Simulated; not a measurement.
Reactions of `CC[SiH](F)Br`.

Gas-phase electronic energies from the program, PBE0-D4/def2-TZVP geometries. CBS: MP2 limit from def2 TZ/QZ plus the TZ coupled-cluster correction, frozen cores. This one scheme is used for every species. Functionals use def2-TZVPP. B3LYP here is the variant with VWN-RPA as its local correlation; programs differ in this. For Br outer-core shells are correlated without core-valence functions, which leaves a few kJ/mol of doubt a bond. Scalar relativity is left out up to krypton. Each species was taken in one conformer, which may not be the lowest.

```
                                                                         reaction  MP2/CBS(def2) (eV)  PBE0-D4 (eV)  ωB97M-V (eV)  B3LYP-D4 (eV)  CCSD(T)/CBS(def2) (eV)
                                `CC[SiH](F)Br` + CH₃NH₂ → `CN[SiH](F)Br` + ethane               -0.78         -0.72         -0.75          -0.78                   -0.75
                                               `CC[SiH](F)Br` → `CCBr` + `F[SiH]`                3.93          3.80          3.63           3.57                    3.70
                                               `CC[SiH](F)Br` → `CCF` + `[SiH]Br`                4.59          4.23          4.17           4.07                    4.29
                                    `CC[SiH](F)Br` + H–F → `F[SiH](F)Br` + ethane               -1.45         -1.41         -1.50          -1.52                   -1.47
`CC[SiH](F)Br` + `[OH][Al]([F])[SiH3]` → `CC[SiH](F)[SiH3]` + `[OH][Al]([F])[Br]`               -0.31         -0.29         -0.29          -0.31                   -0.31
                        `CC[SiH](F)Br` + `N[SiH3]` → `F[SiH](Br)N[SiH3]` + ethane               -0.84         -0.78         -0.81          -0.83                   -0.83
                                       `CC[SiH](F)Br` + H₂O → `CC[SiH](O)F` + HBr                0.01         -0.02         -0.09          -0.11                   -0.04
                        `CC[SiH](F)Br` + `N[SiH3]` → `N[SiH2][SiH](F)Br` + ethane                0.17          0.01          0.16           0.05                    0.12
                             `CC[SiH](F)Br` + `[AlH3]` → `CC[SiH](F)[AlH2]` + HBr                1.37          1.13          1.29           1.19                    1.23
                                 `CC[SiH](F)Br` + SiH₄ → `CC[SiH](F)[SiH3]` + HBr                1.32          1.10          1.24           1.15                    1.20
```

Largest T1 diagnostic: 0.015, for `F[SiH]`.

Wall-clock times of runs on species here (2 to 14 atoms): PBE0-D4/def2-TZVPP single point (22 runs), 0.15 to 6.5 s each on 2 to 4 threads; B3LYP-D4/def2-TZVPP single point (22 runs), 0.25 to 11 s each on 2 to 4 threads; B97M-V/def2-TZVPP single point (17 runs), 0.45 to 14 s each on 2 to 4 threads; CCSD(T)/def2-TZVPP single point (22 runs), 0.25 s to 8 min each on 2 to 4 threads, plus one NVIDIA H100 GPU for 2 of the runs; PBE0-D4/def2-TZVP relaxation (22 runs), 0.76 s to 2.3 min each on 2 to 4 threads, plus one NVIDIA H100 GPU for one of the runs; PBE0-D4/def2-TZVP vibrational analysis (17 runs), 0.8 s to 4.4 min each on 2 to 4 threads. They ran on various AMD EPYC, Arm Neoverse and Intel Xeon processors (where recorded). Some hosts and some GPUs were shared, and the program was a development build.
